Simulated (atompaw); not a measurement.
Scattering properties, PAW (atompaw) potential for potassium (K)

```json
{
  "Element": "potassium (K)",
  "Generator": "atompaw 4.2.0.5",
  "Type": "PAW",
  "Functional": "PBEsol",
  "Relativity": "scalar-relativistic",
  "Frozen core": "[Ar]",
  "Valence charge": "1",
  "Reference configuration": "4s1 4p0",
  "Partial waves": "4s (bound): rc 3.00 bohr; 4s channel at 2.25 Ry: rc 3.00 bohr; 4p (bound, empty): rc 3.00 bohr; 4p channel at 3.95 Ry: rc 3.00 bohr; 3d channel at 0.3 Ry: rc 3.00 bohr; 3d channel at 1.25 Ry: rc 3.00 bohr",
  "Local potential": "bessel scheme, radius 2.85 bohr",
  "Core correction": "smooth core density matched at 1.75 bohr",
  "Augmentation charge": "sinc compensation charge, radius 2.50 bohr; PAW radius 3.00 bohr; waves and projectors: custom polynom2 7 10 vanderbiltortho"
}
```

The phase is arctan(r·u′/u) with u = r·R(r), unwrapped; energies in Ry, scanned from -2 to 5 Ry. A pole is an energy at which the radial function vanishes at the test radius. The pseudo phase is shifted by a multiple of π to meet the all-electron one at the reference energy, and phase errors are pseudo minus all-electron; the curves can meet again beyond the range given. Levels narrower than the energy grid can be missing from the lists of poles.

```
channel  radius (bohr)  reference energy (Ry)  poles, all-electron  poles, pseudo  unbroken range about the reference energy with phases within 0.05 rad  phase error 1 Ry above the reference energy (rad)
      s           3.01                  -0.17                 2.29     2.29, 3.46                                                              below 3.1                                             -0.009
      p           3.01                  -0.06          -1.28, 3.04     2.69, 4.38                                                            -0.9 to 0.4                                             -0.442
      d           3.01                   0.30           0.63, 4.12           0.63                                                              below 1.8                                             +0.000
```

Phases in the d channel:

```json
{"E (Ry)": "-2.00", "all-electron": "1.343", "pseudo": "1.351"}
{"E (Ry)": "-1.76", "all-electron": "1.328", "pseudo": "1.337"}
{"E (Ry)": "-1.52", "all-electron": "1.311", "pseudo": "1.319"}
{"E (Ry)": "-1.28", "all-electron": "1.288", "pseudo": "1.297"}
{"E (Ry)": "-1.04", "all-electron": "1.259", "pseudo": "1.268"}
{"E (Ry)": "-0.80", "all-electron": "1.217", "pseudo": "1.226"}
{"E (Ry)": "-0.56", "all-electron": "1.152", "pseudo": "1.162"}
{"E (Ry)": "-0.32", "all-electron": "1.030", "pseudo": "1.041"}
{"E (Ry)": "-0.08", "all-electron": "0.710", "pseudo": "0.723"}
{"E (Ry)": "0.16", "all-electron": "-0.461", "pseudo": "-0.457"}
{"E (Ry)": "0.40", "all-electron": "-1.332", "pseudo": "-1.331"}
{"E (Ry)": "0.64", "all-electron": "-1.581", "pseudo": "-1.579"}
{"E (Ry)": "0.88", "all-electron": "-1.709", "pseudo": "-1.708"}
{"E (Ry)": "1.12", "all-electron": "-1.815", "pseudo": "-1.815"}
{"E (Ry)": "1.36", "all-electron": "-1.938", "pseudo": "-1.937"}
{"E (Ry)": "1.60", "all-electron": "-2.129", "pseudo": "-2.122"}
{"E (Ry)": "1.84", "all-electron": "-2.518", "pseudo": "-2.468"}
{"E (Ry)": "2.08", "all-electron": "-3.304", "pseudo": "-3.131"}
{"E (Ry)": "2.32", "all-electron": "-3.986", "pseudo": "-3.807"}
{"E (Ry)": "2.56", "all-electron": "-4.293", "pseudo": "-4.160"}
{"E (Ry)": "2.80", "all-electron": "-4.444", "pseudo": "-4.337"}
{"E (Ry)": "3.04", "all-electron": "-4.532", "pseudo": "-4.438"}
{"E (Ry)": "3.28", "all-electron": "-4.591", "pseudo": "-4.503"}
{"E (Ry)": "3.52", "all-electron": "-4.635", "pseudo": "-4.549"}
{"E (Ry)": "3.76", "all-electron": "-4.670", "pseudo": "-4.583"}
{"E (Ry)": "4.00", "all-electron": "-4.699", "pseudo": "-4.609"}
{"E (Ry)": "4.24", "all-electron": "-4.725", "pseudo": "-4.630"}
{"E (Ry)": "4.48", "all-electron": "-4.749", "pseudo": "-4.648"}
{"E (Ry)": "4.72", "all-electron": "-4.774", "pseudo": "-4.663"}
{"E (Ry)": "4.96", "all-electron": "-4.799", "pseudo": "-4.676"}
```

Cost: the atompaw run behind this took 2.5 s of wall time on one thread (processor not recorded).
